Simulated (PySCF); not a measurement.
Record of a relaxation.

(Me2Al-mu-NCS)2, C6H12Al2N2S2.
Bonds: Al1–C2, Al1–C3, Al1–N4, Al1–N10, N4–C5, N4–Al7, C5–S6, Al7–C8, Al7–C9, Al7–N10, N10–C11, C11–S12. Hydrogens: H13, H14, H15 on C2; H16, H17, H18 on C3; H19, H20, H21 on C8; H22, H23, H24 on C9.

Computed by this run: PySCF, PBE0-D3(BJ)/def2-SVP geometry optimisation, gas phase; density fitting, grid level 1; the optimiser is geomeTRIC in internal coordinates, started from a GFN2-xTB structure with every atom displaced at random (about 0.03 Å). 8 of its 20 geometries are shown. The frame can shift and turn from step to step; on so coarse a grid that alone can change the energy by a few meV, and forces under 0.02 eV/Å are noise.

Step 0: E = -44223.9800 eV, largest atomic force 6.754 eV/Å
```
atom  x, y, z in Å  |  force x, y, z in eV/Å
Al1     0.096    1.182   -0.756   -1.078   1.576  -0.976
C2     -0.725    1.056   -2.607   -2.089   0.568   1.271
C3      0.758    2.734    0.268    2.129   0.175   0.524
N4     -1.115    0.315    0.434   -6.370   0.709   2.128
C5     -2.327    0.563    0.818    4.769  -0.593  -1.206
S6     -3.747    0.951    1.360    0.621  -0.309  -0.360
Al7     0.002   -1.254    0.768   -0.348  -0.082   0.723
C8      0.753   -1.004    2.583   -2.746  -2.165   0.436
C9     -0.804   -2.753   -0.191    0.512   0.420  -3.047
N10     1.199   -0.325   -0.447   -0.686  -0.101   0.290
C11     2.268   -0.617   -0.888    3.288  -0.774  -1.228
S12     3.707   -0.978   -1.456   -1.118   0.223   0.409
H13    -1.678    1.724   -2.793    1.590  -1.140   0.599
H14    -0.040    1.362   -3.355    1.102   0.361  -1.215
H15    -1.024    0.006   -2.819    0.086   0.299   0.070
H16     1.738    3.180   -0.124   -0.904  -0.621   0.153
H17     0.145    3.626    0.387   -0.665   0.150  -0.130
H18     1.045    2.444    1.331   -0.394   0.007  -0.938
H19     1.379   -1.855    2.887    0.329   0.185   0.107
H20     1.196   -0.067    2.730    1.273   1.721   0.127
H21    -0.127   -1.002    3.333    0.970  -0.142  -0.967
H22    -1.626   -3.289    0.238   -1.032  -0.228   0.597
H23    -1.139   -2.434   -1.305    0.516  -0.366   2.424
H24    -0.090   -3.565   -0.434    0.246   0.127   0.209
```

Step 3: E = -44225.0875 eV, largest atomic force 0.170 eV/Å
```
atom  x, y, z in Å  |  force x, y, z in eV/Å
Al1     0.059    1.251   -0.771   -0.073   0.072   0.019
C2     -0.692    1.171   -2.570    0.020  -0.032  -0.018
C3      0.793    2.800    0.161    0.044  -0.075   0.009
N4     -1.197    0.328    0.476    0.123  -0.091  -0.074
C5     -2.330    0.562    0.845   -0.129   0.045   0.042
S6     -3.791    0.860    1.320    0.047   0.000  -0.009
Al7    -0.019   -1.253    0.790    0.027   0.052  -0.069
C8      0.665   -1.141    2.612   -0.010   0.002   0.018
C9     -0.776   -2.780   -0.158    0.006   0.047  -0.017
N10     1.234   -0.325   -0.473    0.006  -0.035   0.047
C11     2.320   -0.637   -0.920   -0.098   0.019   0.046
S12     3.716   -1.041   -1.494    0.042  -0.010  -0.017
H13    -1.572    1.831   -2.663    0.014  -0.002  -0.010
H14     0.031    1.480   -3.344   -0.007   0.019   0.025
H15    -1.019    0.148   -2.820   -0.014   0.011   0.001
H16     1.710    3.180   -0.319   -0.008   0.017  -0.007
H17     0.070    3.632    0.197   -0.001   0.012  -0.007
H18     1.049    2.538    1.201    0.007   0.033  -0.003
H19     1.355   -1.961    2.871    0.001  -0.014  -0.024
H20     1.197   -0.191    2.787   -0.026  -0.010   0.004
H21    -0.174   -1.185    3.329    0.029   0.004   0.017
H22    -1.625   -3.240    0.374    0.008   0.004   0.019
H23    -1.140   -2.460   -1.149    0.003  -0.045   0.010
H24    -0.023   -3.568   -0.321   -0.009  -0.022  -0.003
```

Step 5: E = -44225.0946 eV, largest atomic force 0.073 eV/Å
```
atom  x, y, z in Å  |  force x, y, z in eV/Å
Al1     0.048    1.260   -0.768    0.004  -0.034   0.064
C2     -0.689    1.201   -2.573   -0.015  -0.002   0.013
C3      0.808    2.806    0.147   -0.040  -0.017  -0.026
N4     -1.207    0.320    0.470   -0.019  -0.003  -0.030
C5     -2.337    0.579    0.837    0.020   0.001   0.005
S6     -3.790    0.911    1.308    0.002   0.005   0.002
Al7    -0.031   -1.260    0.786   -0.018   0.032  -0.058
C8      0.658   -1.172    2.608    0.020   0.001  -0.005
C9     -0.781   -2.801   -0.146    0.002   0.024   0.042
N10     1.219   -0.326   -0.460   -0.033   0.016   0.013
C11     2.308   -0.637   -0.898    0.060  -0.011  -0.025
S12     3.711   -1.040   -1.461   -0.020   0.006   0.009
H13    -1.558    1.874   -2.668    0.009  -0.003  -0.004
H14     0.049    1.520   -3.328    0.012   0.005  -0.013
H15    -1.026    0.188   -2.846    0.003   0.001   0.000
H16     1.713    3.179   -0.360    0.006   0.001   0.002
H17     0.085    3.639    0.170    0.015   0.015   0.011
H18     1.079    2.574    1.189    0.012   0.003   0.000
H19     1.360   -1.993    2.829   -0.008  -0.006  -0.002
H20     1.192   -0.225    2.791   -0.003   0.015   0.004
H21    -0.159   -1.233    3.347   -0.001  -0.018  -0.002
H22    -1.618   -3.246    0.418   -0.013  -0.013  -0.008
H23    -1.162   -2.523   -1.143    0.004  -0.011   0.008
H24    -0.028   -3.595   -0.288   -0.001  -0.006  -0.003
```

Step 8: E = -44225.0974 eV, largest atomic force 0.033 eV/Å
```
atom  x, y, z in Å  |  force x, y, z in eV/Å
Al1     0.043    1.262   -0.762    0.015   0.003  -0.011
C2     -0.669    1.217   -2.578    0.005   0.010  -0.005
C3      0.822    2.801    0.147    0.006   0.030   0.010
N4     -1.222    0.325    0.459   -0.008  -0.004  -0.012
C5     -2.342    0.607    0.840    0.006   0.009   0.016
S6     -3.780    0.973    1.330   -0.005  -0.002  -0.001
Al7    -0.053   -1.258    0.771    0.002  -0.002   0.017
C8      0.650   -1.187    2.590   -0.004   0.004  -0.002
C9     -0.810   -2.813   -0.129   -0.015  -0.028   0.000
N10     1.206   -0.328   -0.463    0.011  -0.018  -0.019
C11     2.300   -0.635   -0.893   -0.018   0.013   0.013
S12     3.708   -1.030   -1.444    0.005  -0.003  -0.004
H13    -1.529    1.898   -2.688   -0.003   0.000   0.000
H14     0.087    1.534   -3.316   -0.003  -0.007   0.004
H15    -1.008    0.208   -2.864    0.001  -0.002   0.001
H16     1.728    3.156   -0.374   -0.001  -0.007  -0.002
H17     0.121    3.652    0.180   -0.003  -0.010   0.000
H18     1.109    2.571    1.185   -0.001  -0.011  -0.002
H19     1.360   -2.009    2.782    0.010   0.008   0.000
H20     1.176   -0.239    2.789   -0.003  -0.006   0.004
H21    -0.157   -1.279    3.336   -0.004  -0.004  -0.003
H22    -1.645   -3.248    0.446    0.003   0.010  -0.001
H23    -1.195   -2.566   -1.132    0.002   0.010  -0.007
H24    -0.059   -3.611   -0.253    0.002   0.007   0.004
```

Step 11: E = -44225.0988 eV, largest atomic force 0.045 eV/Å
```
atom  x, y, z in Å  |  force x, y, z in eV/Å
Al1     0.057    1.265   -0.768   -0.014   0.018  -0.019
C2     -0.646    1.225   -2.587   -0.004  -0.009   0.003
C3      0.858    2.787    0.152    0.007  -0.043  -0.004
N4     -1.223    0.343    0.451    0.013   0.004  -0.001
C5     -2.328    0.643    0.859   -0.005  -0.006  -0.004
S6     -3.750    1.027    1.383    0.007   0.004   0.001
Al7    -0.073   -1.255    0.761    0.003  -0.015   0.019
C8      0.626   -1.190    2.581    0.002  -0.006   0.002
C9     -0.850   -2.809   -0.127    0.013   0.040  -0.015
N10     1.196   -0.344   -0.477   -0.014  -0.004   0.017
C11     2.291   -0.655   -0.903    0.013  -0.008  -0.008
S12     3.699   -1.055   -1.451   -0.002   0.000   0.002
H13    -1.496    1.917   -2.710    0.005   0.002   0.000
H14     0.122    1.523   -3.321    0.001   0.006  -0.003
H15    -0.996    0.219   -2.867   -0.004   0.003   0.002
H16     1.767    3.130   -0.369   -0.002   0.015   0.004
H17     0.168    3.646    0.201   -0.001   0.008   0.000
H18     1.146    2.532    1.185    0.001   0.012   0.002
H19     1.354   -1.997    2.767   -0.001  -0.001  -0.002
H20     1.128   -0.235    2.802   -0.009   0.010  -0.003
H21    -0.186   -1.314    3.319    0.006  -0.003   0.004
H22    -1.696   -3.221    0.446   -0.006  -0.007   0.001
H23    -1.219   -2.565   -1.137   -0.001  -0.009   0.004
H24    -0.106   -3.617   -0.233   -0.007  -0.011  -0.001
```

Step 14: E = -44225.1007 eV, largest atomic force 0.032 eV/Å
```
atom  x, y, z in Å  |  force x, y, z in eV/Å
Al1     0.090    1.258   -0.782    0.000  -0.030   0.012
C2     -0.616    1.241   -2.599    0.005  -0.011   0.001
C3      0.929    2.753    0.149   -0.009   0.003  -0.005
N4     -1.210    0.372    0.442   -0.004   0.008   0.016
C5     -2.287    0.717    0.888    0.000  -0.001  -0.012
S6     -3.673    1.159    1.459   -0.001   0.002   0.000
Al7    -0.107   -1.260    0.756   -0.004   0.003  -0.004
C8      0.586   -1.201    2.578   -0.002  -0.006   0.002
C9     -0.925   -2.791   -0.133   -0.002   0.004   0.004
N10     1.183   -0.387   -0.486    0.014   0.026   0.002
C11     2.276   -0.717   -0.903    0.000  -0.010  -0.007
S12     3.681   -1.141   -1.440   -0.003   0.000   0.002
H13    -1.439    1.964   -2.724    0.001   0.004   0.004
H14     0.160    1.505   -3.336    0.000   0.001  -0.002
H15    -1.006    0.247   -2.873   -0.003   0.003  -0.004
H16     1.837    3.098   -0.372    0.001  -0.002  -0.002
H17     0.248    3.618    0.216    0.002   0.001   0.002
H18     1.219    2.481    1.177    0.003   0.002   0.000
H19     1.354   -1.974    2.750    0.003   0.002  -0.002
H20     1.039   -0.225    2.817    0.002   0.002  -0.003
H21    -0.218   -1.379    3.312    0.003  -0.002   0.001
H22    -1.800   -3.160    0.427   -0.003  -0.001  -0.003
H23    -1.262   -2.546   -1.152   -0.002   0.002  -0.001
H24    -0.216   -3.632   -0.213   -0.001   0.000   0.000
```

Step 16: E = -44225.1017 eV, largest atomic force 0.041 eV/Å
```
atom  x, y, z in Å  |  force x, y, z in eV/Å
Al1     0.106    1.247   -0.783    0.021  -0.020   0.003
C2     -0.606    1.237   -2.598    0.004   0.001  -0.005
C3      0.957    2.741    0.136   -0.004   0.040   0.006
N4     -1.201    0.385    0.448    0.001  -0.004   0.019
C5     -2.270    0.755    0.894   -0.005   0.005  -0.005
S6     -3.643    1.233    1.467   -0.003  -0.002   0.000
Al7    -0.121   -1.261    0.763   -0.004   0.007  -0.005
C8      0.582   -1.212    2.581   -0.002   0.005  -0.004
C9     -0.967   -2.773   -0.132   -0.019  -0.029   0.000
N10     1.182   -0.407   -0.479    0.011   0.016  -0.009
C11     2.270   -0.753   -0.895   -0.018  -0.001   0.006
S12     3.670   -1.198   -1.429    0.003  -0.003  -0.003
H13    -1.413    1.980   -2.716   -0.003   0.000  -0.001
H14     0.172    1.489   -3.339   -0.002  -0.004   0.005
H15    -1.020    0.254   -2.874    0.000  -0.001   0.000
H16     1.862    3.085   -0.392    0.001  -0.012  -0.005
H17     0.279    3.609    0.204    0.000  -0.008  -0.001
H18     1.255    2.478    1.164    0.001  -0.011  -0.003
H19     1.365   -1.973    2.738    0.005   0.003  -0.002
H20     1.021   -0.230    2.821    0.003  -0.008   0.005
H21    -0.210   -1.409    3.324   -0.002   0.000  -0.001
H22    -1.856   -3.124    0.419    0.006   0.009   0.002
H23    -1.292   -2.519   -1.153    0.004   0.008  -0.002
H24    -0.280   -3.633   -0.209    0.004   0.008   0.001
```

Step 19: E = -44225.1032 eV, largest atomic force 0.023 eV/Å
```
atom  x, y, z in Å  |  force x, y, z in eV/Å
Al1     0.127    1.238   -0.783    0.000   0.021  -0.010
C2     -0.590    1.218   -2.596   -0.011   0.008   0.004
C3      1.000    2.737    0.109    0.003  -0.013  -0.003
N4     -1.189    0.414    0.465    0.013   0.005   0.010
C5     -2.250    0.811    0.905   -0.006  -0.008  -0.006
S6     -3.616    1.322    1.468    0.002   0.001   0.001
Al7    -0.141   -1.252    0.778   -0.011  -0.006  -0.003
C8      0.580   -1.227    2.589    0.006   0.005  -0.001
C9     -1.026   -2.740   -0.121    0.011   0.008   0.000
N10     1.177   -0.424   -0.469   -0.006  -0.001   0.008
C11     2.253   -0.802   -0.890    0.004  -0.006  -0.003
S12     3.636   -1.288   -1.431   -0.001   0.000   0.000
H13    -1.379    1.979   -2.721    0.001  -0.003  -0.005
H14     0.191    1.441   -3.342    0.003  -0.002  -0.001
H15    -1.030    0.242   -2.859    0.003  -0.003   0.004
H16     1.900    3.064   -0.438    0.000   0.004   0.001
H17     0.329    3.610    0.177    0.001   0.003   0.000
H18     1.311    2.480    1.135    0.000   0.002   0.000
H19     1.376   -1.980    2.718   -0.004  -0.003   0.000
H20     1.012   -0.245    2.844   -0.002   0.001   0.001
H21    -0.199   -1.449    3.338   -0.001  -0.001   0.000
H22    -1.929   -3.062    0.424   -0.002  -0.003   0.001
H23    -1.336   -2.471   -1.144   -0.002  -0.004   0.001
H24    -0.364   -3.618   -0.196   -0.002  -0.003   0.001
```

Question: Summarise the path.

Answer: The energy falls by 25.90 kcal/mol from step 0 to step 19; nine tenths of that is first reached at step 1. It falls at every step. The largest force goes from 6.754 to 0.023 eV/Å. Among the bonds C9–H23 changes most, from 1.206 to 1.102 Å; the atoms move by 0.194 Å rms after alignment.

Question: Follow the three bonds and two angles with the largest change from start to end.

Answer: 
| step | E above end (kcal/mol) | largest force (eV/Å) | C9–H23 (Å) | Al1–N10 (Å) | Al1–N4 (Å) | Al1–C3–H17 (°) | Al7–C9–H22 (°) |
| --- | --- | --- | --- | --- | --- | --- | --- |
| 0 | 25.90 | 6.754 | 1.206 | 1.893 | 1.906 | 120.7 | 120.3 |
| 1 | 2.33 | 0.710 | 1.101 | 1.951 | 1.956 | 116.9 | 117.7 |
| 2 | 0.81 | 0.320 | 1.101 | 1.972 | 1.981 | 114.1 | 115.4 |
| 3 | 0.36 | 0.170 | 1.103 | 1.988 | 1.996 | 111.6 | 113.0 |
| 4 | 0.27 | 0.087 | 1.102 | 1.991 | 1.998 | 111.0 | 112.2 |
| 5 | 0.20 | 0.073 | 1.102 | 1.995 | 1.998 | 110.7 | 111.5 |
| 6 | 0.17 | 0.059 | 1.102 | 1.995 | 1.996 | 110.9 | 111.4 |
| 7 | 0.15 | 0.042 | 1.102 | 1.994 | 1.994 | 111.3 | 111.5 |
| 8 | 0.13 | 0.033 | 1.102 | 1.993 | 1.993 | 111.6 | 111.6 |
| 9 | 0.12 | 0.029 | 1.102 | 1.992 | 1.993 | 111.8 | 111.6 |
| 10 | 0.11 | 0.034 | 1.102 | 1.992 | 1.993 | 111.9 | 111.6 |
| 11 | 0.10 | 0.045 | 1.102 | 1.992 | 1.994 | 111.8 | 111.5 |
| 12 | 0.08 | 0.049 | 1.102 | 1.994 | 1.994 | 111.7 | 111.4 |
| 13 | 0.07 | 0.033 | 1.102 | 1.995 | 1.994 | 111.5 | 111.4 |
| 14 | 0.06 | 0.032 | 1.102 | 1.997 | 1.993 | 111.4 | 111.4 |
| 15 | 0.05 | 0.035 | 1.102 | 1.997 | 1.992 | 111.3 | 111.5 |
| 16 | 0.03 | 0.041 | 1.102 | 1.996 | 1.991 | 111.3 | 111.5 |
| 17 | 0.02 | 0.031 | 1.102 | 1.994 | 1.991 | 111.3 | 111.6 |
| 18 | 0.01 | 0.022 | 1.102 | 1.992 | 1.992 | 111.3 | 111.6 |
| 19 | 0.00 | 0.023 | 1.102 | 1.991 | 1.993 | 111.4 | 111.5 |

What follows is the cost of the whole optimisation. Time: 5.5 min wall, 13 min CPU; peak memory 1.6 GiB. Hardware: 2 threads, Intel Xeon 6975P-C (x86_64), shared host.
